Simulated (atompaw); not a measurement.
**Logarithmic derivatives: Pb (Z = 82), PAW (atompaw)**

atompaw 4.2.0.5 input, output lines left out:

```
Pb 82
GGA-PBESOL scalarrelativistic loggrid 2001 logderivrange -4 5 226
6 6 5 4 0 0
6 1 1
0 0 0
c
c
c
c
c
v
c
c
c
c
v
c
c
v
c
2
2.95 2.60 2.20 2.25
y
1.2
n
y
0.15
n
y
-0.35
n
custom polynom2 7 10 vanderbiltortho gaussian
3 0 vpsmatchnc
2.95
2.95
2.95
2.95
2.95
2.95
```

The phase is arctan(r·u′/u) with u = r·R(r), unwrapped; energies in Ry, scanned from -4 to 5 Ry. A pole is an energy at which the radial function vanishes at the test radius. The pseudo phase is shifted by a multiple of π to meet the all-electron one at the reference energy, and phase errors are pseudo minus all-electron; the curves can meet again beyond the range given. Levels narrower than the energy grid can be missing from the lists of poles. Where the grid stepped over a known ghost or core level, its pole and its step of π were put in at the level’s energy.

```tsv
channel	radius (bohr)	reference energy (Ry)	poles, all-electron	poles, pseudo	unbroken range about the reference energy with phases within 0.05 rad	phase error 1 Ry above the reference energy (rad)
s	2.96	-1.42	-0.77	-0.77, 3.98	below 1.9	-0.001
p	2.96	-0.73	0.61	-1.42, 0.61	-1.4 to 3.2	+0.000
d	2.96	-2.12	-2.06, 2.86	-2.06, 3.11	below 0.5	+0.001
```

Note: ghost states, extra bound levels that the all-electron valence spectrum of the same l lacks: s at -69.4 eV, p at -19.4 eV. A true bound ghost makes a file unfit for plane-wave use.

Phases in the s channel:

```json
{"E (Ry)": "-4.00", "all-electron": "1.355", "pseudo": "1.360"}
{"E (Ry)": "-3.52", "all-electron": "1.327", "pseudo": "1.330"}
{"E (Ry)": "-3.04", "all-electron": "1.283", "pseudo": "1.284"}
{"E (Ry)": "-2.56", "all-electron": "1.199", "pseudo": "1.200"}
{"E (Ry)": "-2.08", "all-electron": "0.959", "pseudo": "0.958"}
{"E (Ry)": "-1.60", "all-electron": "-0.541", "pseudo": "-0.542"}
{"E (Ry)": "-1.12", "all-electron": "-1.430", "pseudo": "-1.430"}
{"E (Ry)": "-0.64", "all-electron": "-1.604", "pseudo": "-1.605"}
{"E (Ry)": "-0.16", "all-electron": "-1.693", "pseudo": "-1.695"}
{"E (Ry)": "0.32", "all-electron": "-1.771", "pseudo": "-1.772"}
{"E (Ry)": "0.80", "all-electron": "-1.870", "pseudo": "-1.871"}
{"E (Ry)": "1.28", "all-electron": "-2.048", "pseudo": "-2.048"}
{"E (Ry)": "1.76", "all-electron": "-2.533", "pseudo": "-2.551"}
{"E (Ry)": "2.24", "all-electron": "-3.692", "pseudo": "-3.789"}
{"E (Ry)": "2.72", "all-electron": "-4.274", "pseudo": "-4.353"}
{"E (Ry)": "3.20", "all-electron": "-4.470", "pseudo": "-4.547"}
{"E (Ry)": "3.68", "all-electron": "-4.564", "pseudo": "-4.655"}
{"E (Ry)": "4.16", "all-electron": "-4.620", "pseudo": "-4.748"}
{"E (Ry)": "4.64", "all-electron": "-4.659", "pseudo": "-4.880"}
```

Timing: the atompaw run behind this took 6.1 s on one thread (processor not recorded).
